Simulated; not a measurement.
Reaction (substitution at a C–Ge bond): `C[S][GeH2][CH3]` + `BNCO` → `BNCOC` + `C[S][GeH3]`

Computed with an electronic-structure code on PBE0-D4/def2-TZVP structures; ΔE is electronic, products minus reactants. CBS: MP2 limit from def2 TZ/QZ plus the TZ coupled-cluster correction, frozen cores. DFT in def2-TZVPP. B3LYP here is the variant with VWN-RPA as its local correlation; programs differ in this. For Ge outer-core shells are correlated without core-valence functions, which leaves a few kJ/mol of doubt a bond. Scalar relativity is left out up to krypton. Each species was taken in one conformer, which may not be the lowest.

| level | ΔE (kJ/mol) | difference from CCSD(T)/CBS |
| --- | --- | --- |
| B3LYP-D4 | 76.3 | -9.3 |
| ωB97X-V | 76.2 | -9.4 |
| ωB97M-V | 80.4 | -5.2 |
| r2SCAN | 79.3 | -6.3 |
| HF/def2-TZVPP | 67.9 | -17.7 |
| SCS-MP2/def2-TZVPP | 83.3 | -2.3 |
| CCSD(T)/def2-TZVPP | 83.5 | -2.1 |
| MP2/def2-QZVPP | 91.4 | 5.8 |
| HF/CBS(def2) | 66.8 | -18.8 |
| MP2/CBS(def2) | 92.7 | 7.1 |
| CCSD(T)/CBS | 85.6 | 0 |

Largest T1 diagnostic among the species: 0.012.

In def2-TZVPP, CCSD(T) changes the Hartree–Fock value by +15.5 kJ/mol (the triples alone add +1.2 kJ/mol) and MP2 changes it by +22.6 kJ/mol.

CCSD(T)/CBS has its own doubt, a few kJ/mol and more with outer-core shells, so smaller differences from it don't rank the levels.

Wall-clock times of runs on species here (9 to 13 atoms): PBE0-D4/def2-TZVPP single point (4 runs), 1.6 to 3.1 s each; CCSD(T)/def2-TZVPP single point (4 runs), 30 s to 4 min each. They ran on 2 to 4 threads of AMD EPYC 9R45 or Arm Neoverse V1 (where recorded). Some hosts were shared, so the times are rough. The program was a development build.
